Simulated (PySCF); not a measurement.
# How methods differ on the ionisation energy of Np⁷⁸⁺

Np⁷⁸⁺ [Ne] 3s2 3p3 [3p1/2^2 3p3/2^1, M_J = 3/2] → Np⁷⁹⁺ [Ne] 3s2 3p2 [3p1/2^2, M_J = 0], as a difference of total energies. Calculation: PySCF 2.14, in an even-tempered Gaussian basis (17 s from 31 bohr⁻², ratio 2.4; 15 p from 41 bohr⁻², ratio 2.4; 4 d from 140 bohr⁻², ratio 2.6; 4 f from 210 bohr⁻², ratio 2.6); the two-component X2C-1e Hamiltonian. Correlated levels: 1s2 frozen; the 50 highest virtual spinors dropped. "Screened" scales the spin-orbit matrix elements by Boettger's factors to mimic the two-electron term; Breit and QED terms are absent.

| method | ionisation energy (eV) |
| --- | --- |
| GHF (spin-free) | 10795.5 |
| GMP2 (spin-free) | 10796.2 |
| GHF (screened spin-orbit) | 10472.8 |
| GMP2 (screened spin-orbit) | 10473.6 |

Breit and QED terms and the two-electron picture change are absent.

The spin-free rows relax to the high-spin LS determinant and lack the spin-orbit shift.

The labels give the starting determinants; with spin-orbit coupling the two ends relaxed to ⟨J²⟩ = 3.75, ⟨L²⟩ = 2.70, ⟨S²⟩ = 1.51 and ⟨J²⟩ = 0.00, ⟨L²⟩ = 1.38, ⟨S²⟩ = 1.38.

For comparison: 10470 ± 120 eV (theoretical estimate listed by NIST; NIST Atomic Spectra Database, ionization energies).
